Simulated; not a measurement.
The numbers below are computed, except where a source is named.
Q: The mean radii <r> (bohr) of the occupied orbitals of an atom or ion are listed with their occupations. Code: a radial shooting solver on a logarithmic mesh with Libxc functionals. Model: Dirac Kohn-Sham, PBE, spin-unpolarised, spherical densities, point nucleus.

orbital  occ.      <r>
1s1/2       2  0.01320
2s1/2       2  0.05462
2p1/2       2  0.04412
2p3/2       4  0.05464
3s1/2       2   0.1424
3p1/2       2   0.1336
3p3/2       4   0.1525
3d3/2       4   0.1313
3d5/2       6   0.1369
4s1/2       2   0.3089
4p1/2       2   0.3069
4p3/2       4   0.3440
4d3/2       4   0.3398
4d5/2       6   0.3508
4f5/2       6   0.3380
4f7/2       8   0.3433
5s1/2       2   0.6399
5p1/2       2   0.6643
5p3/2       4   0.7440
5d3/2       4   0.8289
5d5/2       6   0.8572
6s1/2       2    1.422
6p1/2       2    1.597
6p3/2       4    1.854
7s1/2       1    3.785
5f5/2       6    1.404

Name the element and its charge. Open shells, if any, fill j = l - 1/2 first.

A: Z = 94, plutonium, charge +1: Pu+ in [Rn] 5f6 7s1. The 1s radius gives Z: for a bare nucleus <r> = (2 gamma + 1)/(2Z) with gamma = sqrt(1 - (Z/c)^2), 0.01306 bohr for Z = 94, and screening makes it slightly larger (0.01320 here). The occupations add up to 93, and the charge is Z minus that.

The calculation behind this took 0.2 s on one thread (processor not recorded).
